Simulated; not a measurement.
Values are calculated unless marked as measured or tabulated.
Task: Ds I, configuration [Rn] 5f14 6d9.5 7s0.5 (fractional occupations, a model configuration). Level of theory: scalar-relativistic Kohn-Sham, PBEsol, spin-polarised, spherical densities, finite nucleus; open shells are filled with parallel spins first (spin-orbit coupling, left out, can overturn this in heavy ions); Fermi nuclear charge, rms radius 6.05 fm (estimated from 0.836 A^(1/3) + 0.57 fm) (a radial shooting solver on a logarithmic mesh with Libxc functionals). Some entries of the table are withheld. Estimate them.

| orbital | occ. | eigenvalue (hartree) | <r> (bohr) | <r^2> (bohr^2) |
|---|---|---|---|---|
| 1s up | 1 | -6720.015 | 0.01016 | 0.0001501 |
| 1s down | 1 | -6720.014 | 0.01016 | 0.0001501 |
| 2s up | 1 | -1355.533 | 0.04263 | 0.002186 |
| 2s down | 1 | -1355.532 | 0.04263 | 0.002186 |
| 2p up | 3 | -1032.065 | 0.04256 | 0.002233 |
| 2p down | 3 | -1032.064 | 0.04256 | 0.002233 |
| 3s up | 1 | -361.1813 | 0.1111 | 0.01419 |
| 3s down | 1 | -361.1810 | 0.1111 | 0.01419 |
| 3p up | 3 | -274.6386 | 0.1202 | 0.01680 |
| 3p down | 3 | -274.6382 | 0.1202 | 0.01680 |
| 3d up | 5 | -219.9381 | 0.1107 | 0.01431 |
| 3d down | 5 | -219.9376 | 0.1107 | 0.01431 |
| 4s up | 1 | -101.8050 | 0.2371 | 0.06349 |
| 4s down | 1 | -101.8044 | 0.2371 | 0.06349 |
| 4p up | 3 | -73.77721 | 0.2648 | 0.07958 |
| 4p down | 3 | -73.77663 | 0.2648 | 0.07958 |
| 4d up | 5 | -52.95729 | 0.2734 | 0.08583 |
| 4d down | 5 | -52.95662 | 0.2734 | 0.08583 |
| 4f up | 7 | -33.32277 | 0.2601 | 0.07804 |
| 4f down | 7 | -33.32213 | 0.2601 | 0.07804 |
| 5s up | 1 | -25.68069 | 0.4698 | 0.2468 |
| 5s down | 1 | -25.67945 | 0.4698 | 0.2468 |
| 5p up | 3 | -16.40000 | 0.5418 | 0.3294 |
| 5p down | 3 | -16.39881 | 0.5418 | 0.3294 |
| 5d up | 5 | -8.89443 | 0.6137 | 0.4266 |
| 5d down | 5 | -8.89311 | 0.6137 | 0.4266 |
| 6s up | 1 | -4.31706 | 0.9751 | 1.060 |
| 6s down | 1 | -4.31267 | 0.9746 | 1.059 |
| 5f up | 7 | -2.01972 | (1) | (2) |
| 5f down | 7 | -2.01737 | (3) | (4) |
| 6p up | 3 | -1.91792 | 1.232 | (5) |
| 6p down | 3 | -1.90926 | 1.230 | (6) |
| 7s up | 0.5 | -0.29456 | 2.656 | 8.032 |
| 7s down | 0 | -0.27547 | 2.675 | 8.165 |
| 6d up | 5 | -0.20298 | 1.964 | 4.600 |
| 6d down | 4.5 | -0.18657 | 1.962 | 4.607 |

Result: 
(1) 5f up <r> (bohr): 0.7524
(2) 5f up <r^2> (bohr^2): 0.6620
(3) 5f down <r> (bohr): 0.7520
(4) 5f down <r^2> (bohr^2): 0.6610
(5) 6p up <r^2> (bohr^2): 1.703
(6) 6p down <r^2> (bohr^2): 1.698

The run behind this took 0.28 s of wall time on one thread (processor not recorded).
